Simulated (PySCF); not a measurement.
# Ga(CNMe)H3: computed shieldings and shifts

Ga(CNMe)H3, C2H6GaN.

Cartesian coordinates in Å; atom numbers follow the order of the lines, from 1:
```xyz
10

Ga    0.011   -0.008   -2.454
C     0.022   -0.007   -0.332
N     0.015   -0.008    0.829
C     0.012   -0.007    2.237
H    -1.023   -0.037    2.605
H     0.501    0.905    2.607
H     0.555   -0.887    2.609
H     1.571   -0.004   -2.711
H    -0.775    1.342   -2.695
H    -0.764   -1.365   -2.691
```

GIAO calculations in PySCF 2.14 on the PBE0-D3(BJ)/def2-SVP structure: isolated species, non-relativistic, equivalent atoms averaged; basis pcSseg-1 (pcSseg-2 on Ga).

Question: Give the isotropic shieldings (ppm) with B3LYP, PBE, PBE0.

Answer: 
```
             atoms                       environment  B3LYP    PBE   PBE0
               Ga1               Ga bonded to C, 3 H   1632   1612   1653
                N3            nitrogen bonded to 2 C   77.3   79.2   81.2
                C2            carbon bonded to Ga, N   18.8   22.7   23.1
                C4           carbon bonded to N, 3 H  153.1  154.0  158.0
         H8/H9/H10      hydrogen on a Ga bonded to C  27.73  27.39  27.58
          H5/H6/H7  hydrogen on a carbon bonded to N  28.04  27.85  27.93
HOMO–LUMO gap (eV)                                 –   6.23   4.45   6.67
```

Question: And the chemical shifts, against references computed in the same way?

Answer: 
```tsv
atoms	nucleus, reference	B3LYP	PBE	PBE0
Ga1	$^{71}$Ga, [Ga(H2O)6]3+	167	136	164
N3	$^{15}$N, NH3	186.2	185.9	184.5
C2	$^{13}$C, TMS	160.4	157.3	161.3
C4	$^{13}$C, TMS	26.1	26.0	26.4
H8/H9/H10	$^{1}$H, TMS	3.65	3.81	3.69
H5/H6/H7	$^{1}$H, TMS	3.35	3.35	3.34
```

Question: Which part of the shielding of Ga1 depends on the functional?

Answer: Diamagnetic: B3LYP 2640, PBE 2641, PBE0 2641 ppm; paramagnetic: B3LYP -1008, PBE -1029, PBE0 -988 ppm. The diamagnetic part, set mainly by inner electrons, hardly moves; the paramagnetic part goes with low-lying magnetically allowed excitations and carries the spread.

Question: What couplings does PBE/pcJ-1 (pcSseg-1 on Ga) (spin–dipole term only in couplings to heteroatoms) give?

Answer: $^{1}J$(C4,H5) = 138.3, $^{1}J$(C2,N3) = -22.3, $^{1}J$(N3,C4) = -13.3, $^{2}J$(H5,H6) = -14.8, $^{2}J$(C2,H8) = 5.9, $^{2}J$(H8,H9) = 5.2, $^{2}J$(C2,C4) = -5.0, $^{2}J$(N3,H5) = 2.3, $^{3}J$(C2,H5) = 3.8 Hz (averaged over equivalent pairs; isotopes $^{13}$C, $^{1}$H, $^{15}$N).

Relativistic effects, spin–orbit coupling among them, are left out; they matter for Ga and for the light atoms bonded to it. Experimental scales use liquid or dissolved standards, which lie at an offset from isolated NH3 (liquid NH3: subtract about 20 ppm). Unscaled 15N shifts of sp2 nitrogen come out 20 to 40 ppm too high even then.

Wall-clock times with 10 atoms in the input: B3LYP/pcSseg-1 Ga:pcSseg-2 NMR shielding, 31 s; PBE/pcJ-1 Ga:pcSseg-1 indirect spin-spin coupling, 50 s; PBE/pcSseg-1 Ga:pcSseg-2 NMR shielding, 51 s; PBE0/pcSseg-1 Ga:pcSseg-2 NMR shielding, 53 s. They ran on one thread of Intel Xeon at 2.5 GHz. This isn't a like-for-like benchmark. The hosts were shared with other jobs.
